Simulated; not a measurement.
A set of 12 reactions (ligand exchange), with CCSD(T)/CBS values in kJ/mol:

| reaction | ΔE |
| --- | --- |
| `CN([SiH3])[SiH2]Cl` + `C[NH][GeH2][Cl]` → `C[N]([SiH2]Cl)[GeH2][Cl]` + `CN[SiH3]` | 4.8 |
| `[CH3][Al]([CH3])[CH2]F` + `OB(O)O` → `[CH3][Al]([CH3])[O]B(O)O` + `CF` | -174.6 |
| `C[Se][Al]([F])[Cl]` + CH₃NH₂ → `C[NH][Al]([F])[Cl]` + `C[SeH]` | 23.7 |
| `[CH3][AlH][SiH2]F` + `O[SiH](O)F` → `O[SiH](F)O[SiH2]F` + `[CH3][AlH2]` | -135.6 |
| `[CH3][GeH2][CH2]S` + H₂Se → `[CH3][GeH2][SeH]` + CH₃SH | -73.1 |
| `F[BH][SnH2][SiH3]` + H₂S → `FBS` + `[SiH3][SnH3]` | -92.2 |
| `NBC[SiH2]Cl` + NH₃ → `NBN` + `C[SiH2]Cl` | -74.9 |
| `[SiH3]C([SiH3])=[Se]` + `[CH2]1[NH][AlH]1` → `[SiH3][N]1[CH2][AlH]1` + `[SiH3]C=[Se]` | -64.0 |
| `CC[O][AlH2]` + `OB1CC1` → `[AlH2][O]B1CC1` + `CCO` | -6.0 |
| `C[N](C)[Hf]([F])([F])[F]` + NH₃ → `[NH2][Hf]([F])([F])[F]` + `CNC` | 7.1 |
| `[CH3][Mo](=[O])(=[O])[Cl]` + NH₃ → `[NH2][Mo](=[O])(=[O])[Cl]` + CH₄ | -82.3 |
| `C[N](C)[Ga]([NH2])[NH2]` + H₂S → `[NH2][Ga]([NH2])[SH]` + `CNC` | -57.9 |

Gas-phase electronic energies from the program, PBE0-D4/def2-TZVP geometries. CCSD(T)/CBS is the MP2 limit (def2-TZVPP, def2-QZVPP) plus CCSD(T) − MP2 in def2-TZVPP, frozen cores. This one scheme is used for every species. Functionals use def2-TZVPP. B3LYP here is the variant with VWN-RPA as its local correlation; programs differ in this. Elements past krypton have def2 core potentials. For Ga, Ge, Hf, Mo, Se, Sn outer-core shells are correlated without core-valence functions, which leaves a few kJ/mol of doubt a bond. Scalar relativity is left out up to krypton. Each species was taken in one conformer, which may not be the lowest.

**Question.** Give the mean, mean absolute and largest difference (level minus CCSD(T)/CBS, kJ/mol) for: PBE0-D4, B3LYP-D4, ωB97X-V, B2PLYP, r2SCAN, PBE0, HF/def2-TZVPP, MP2/def2-TZVPP, SCS-MP2/def2-TZVPP, CCSD(T)/def2-TZVPP, HF/def2-QZVPP, SCS-MP2/def2-QZVPP, HF/CBS(def2), MP2/CBS(def2). (An estimate is asked.)

**Answer.** Computed: 
| level | mean | mean absolute | largest |
| --- | --- | --- | --- |
| PBE0-D4 | 0.7 | 5.8 | 18.3 |
| B3LYP-D4 | -2.9 | 3.2 | -10.8 |
| ωB97X-V | -2.1 | 3.6 | -6.6 |
| B2PLYP | -4.5 | 4.8 | -9.3 |
| r2SCAN | -3.0 | 5.0 | -10.6 |
| PBE0 | -0.8 | 7.2 | 20.1 |
| HF/def2-TZVPP | -13.0 | 13.0 | -24.5 |
| MP2/def2-TZVPP | -1.8 | 3.6 | -9.0 |
| SCS-MP2/def2-TZVPP | -3.2 | 4.1 | -11.3 |
| CCSD(T)/def2-TZVPP | -0.5 | 2.1 | -5.2 |
| HF/def2-QZVPP | -13.3 | 13.3 | -27.4 |
| SCS-MP2/def2-QZVPP | -3.2 | 3.4 | -11.9 |
| HF/CBS(def2) | -13.4 | 13.4 | -27.8 |
| MP2/CBS(def2) | -1.2 | 2.4 | -8.4 |

The largest T1 diagnostic in the set is 0.025, for `[CH3][Mo](=[O])(=[O])[Cl]` (customary mark 0.02).

CCSD(T)/CBS is a level of theory with its own doubt, and the functionals carry their triple-zeta basis error, so these figures describe this set and don't rank the functionals.

Wall times of runs on species here (3 to 16 atoms): PBE0-D4/def2-TZVPP single point (44 runs), 0.25 to 24 s each on 2 to 4 threads, plus one NVIDIA H100 GPU for 4 of the runs; wB97X-V/def2-TZVPP single point (44 runs), 0.45 to 23 s each on 2 to 4 threads, plus one NVIDIA H100 GPU for 4 of the runs; PBE0-D4/def2-TZVP relaxation (44 runs), 0.6 s to 2 min each on 2 to 4 threads, plus one NVIDIA H100 GPU for 5 of the runs; PBE0-D4/def2-TZVP vibrational analysis (37 runs), 1.7 s to 4.1 min each on 2 to 4 threads, plus one NVIDIA H100 GPU for 3 of the runs. They ran on various AMD EPYC, Arm Neoverse and Intel Xeon processors (where recorded). Some hosts and some GPUs were shared, so the times are rough. The program was a development build.
